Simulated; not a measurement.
The numbers below are computed, except where a source is named.
The mean radii <r> (bohr) of the occupied orbitals of an atom or ion are listed with their occupations. Code: a radial shooting solver on a logarithmic mesh with Libxc functionals. Model: Dirac Kohn-Sham, BLYP, spin-unpolarised, spherical densities, finite nucleus; Fermi nuclear charge, rms radius of each element as measured or else 0.836 A^(1/3) + 0.57 fm.

| orbital | occ. | <r> |
|---|---|---|
| 1s1/2 | 2 | 0.01344 |
| 2s1/2 | 2 | 0.05561 |
| 2p1/2 | 2 | 0.04494 |
| 2p3/2 | 4 | 0.05530 |
| 3s1/2 | 2 | 0.1448 |
| 3p1/2 | 2 | 0.1359 |
| 3p3/2 | 4 | 0.1545 |
| 3d3/2 | 4 | 0.1331 |
| 3d5/2 | 6 | 0.1386 |
| 4s1/2 | 2 | 0.3142 |
| 4p1/2 | 2 | 0.3121 |
| 4p3/2 | 4 | 0.3486 |
| 4d3/2 | 4 | 0.3445 |
| 4d5/2 | 6 | 0.3554 |
| 4f5/2 | 6 | 0.3424 |
| 4f7/2 | 8 | 0.3477 |
| 5s1/2 | 2 | 0.6418 |
| 5p1/2 | 2 | 0.6626 |
| 5p3/2 | 4 | 0.7309 |
| 5d3/2 | 4 | 0.7890 |
| 5d5/2 | 4 | 0.8091 |

Name the element and its charge. Open shells, if any, fill j = l - 1/2 first.

Answer. Z = 93, neptunium, charge +17: Np17+ in [Xe] 4f14 5d8. The 1s radius gives Z: for a bare nucleus <r> = (2 gamma + 1)/(2Z) with gamma = sqrt(1 - (Z/c)^2), 0.01327 bohr for Z = 93, and screening makes it slightly larger (0.01344 here). The occupations add up to 76, and the charge is Z minus that.

The run behind this took 0.17 s of wall time on one thread (processor not recorded).
